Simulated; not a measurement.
All-electron atom: Po V in [Xe] 4f14 5d10 6s1.75 6p0.25 (fractional occupations, a model configuration). Calculated with a radial shooting solver on a logarithmic mesh with Libxc functionals: scalar-relativistic Kohn-Sham, PBE, spin-polarised, spherical densities, point nucleus; open shells are filled with parallel spins first (spin-orbit coupling, left out, can overturn this in heavy ions).

Local quantities along the radius. ELF = 1/(1 + alpha^2) is the electron localisation function; alpha = (tau - tau_W)/tau_unif compares the Pauli kinetic energy density with that of the uniform gas (summed over spins); r v_xc is r times the local exchange-correlation potential of spin up (hartree bohr); -r V(r) is the screened charge that the Kohn-Sham potential of spin up presents (atomic units); 4 pi r^2 rho is in e/bohr. tau is taken from the large components.

| r (bohr) | ELF | alpha | r v_xc | -r V(r) | 4 pi r^2 rho |
|---|---|---|---|---|---|
| 0.00126 | 0.999 | 0.02385 | -0.1683 | 83.34 | 19.32 |
| 0.001694 | 0.999 | 0.02738 | -0.1958 | 83.09 | 28.62 |
| 0.002296 | 0.999 | 0.03312 | -0.2321 | 82.75 | 41.72 |
| 0.003087 | 0.998 | 0.04233 | -0.2753 | 82.30 | 58.16 |
| 0.00415 | 0.997 | 0.05838 | -0.3252 | 81.71 | 77.42 |
| 0.00558 | 0.992 | 0.08864 | -0.3790 | 80.93 | 96.97 |
| 0.007562 | 0.977 | 0.1539 | -0.4334 | 79.89 | 112.6 |
| 0.01017 | 0.917 | 0.3001 | -0.4786 | 78.58 | 118.3 |
| 0.01367 | 0.710 | 0.6390 | -0.5105 | 76.92 | 113.1 |
| 0.01838 | 0.406 | 1.210 | -0.5319 | 74.82 | 105.1 |
| 0.02471 | 0.351 | 1.359 | -0.5797 | 72.22 | 110.1 |
| 0.03349 | 0.580 | 0.8511 | -0.7211 | 68.98 | 136.4 |
| 0.04502 | 0.741 | 0.5916 | -0.8539 | 65.14 | 159.6 |
| 0.06053 | 0.621 | 0.7817 | -0.9031 | 60.58 | 149.0 |
| 0.08138 | 0.356 | 1.344 | -0.9005 | 55.27 | 126.4 |
| 0.1103 | 0.531 | 0.9398 | -1.079 | 49.23 | 140.7 |
| 0.1483 | 0.711 | 0.6381 | -1.237 | 42.82 | 146.8 |
| 0.1994 | 0.406 | 1.209 | -1.151 | 36.03 | 101.5 |
| 0.268 | 0.398 | 1.229 | -1.237 | 29.21 | 90.45 |
| 0.3633 | 0.715 | 0.6312 | -1.492 | 22.57 | 101.4 |
| 0.4884 | 0.538 | 0.9261 | -1.368 | 16.97 | 62.59 |
| 0.6566 | 0.323 | 1.448 | -1.183 | 12.55 | 32.75 |
| 0.8828 | 0.638 | 0.7525 | -1.298 | 9.289 | 26.06 |
| 1.196 | 0.605 | 0.8087 | -1.213 | 6.899 | 15.49 |
| 1.609 | 0.400 | 1.225 | -1.006 | 5.570 | 6.290 |
| 2.163 | 0.318 | 1.465 | -0.7741 | 4.907 | 1.957 |
| 2.908 | 0.220 | 1.885 | -0.5443 | 4.562 | 0.3848 |
| 3.941 | 0.030 | 5.710 | -0.3891 | 4.390 | 0.03142 |
| 5.298 | 0.000 | 51.73 | -0.1500 | 4.150 | 0.0008591 |

On this mesh the ELF has minima near r = 0.021, 0.081, 0.23, 0.66 bohr, which separate the shells, and maxima near 0.045 (0.74), 0.15 (0.71), 0.36 (0.72), 1.0 (0.67).

Run time: the run behind this took 0.41 s (wall time) on one thread (processor not recorded).
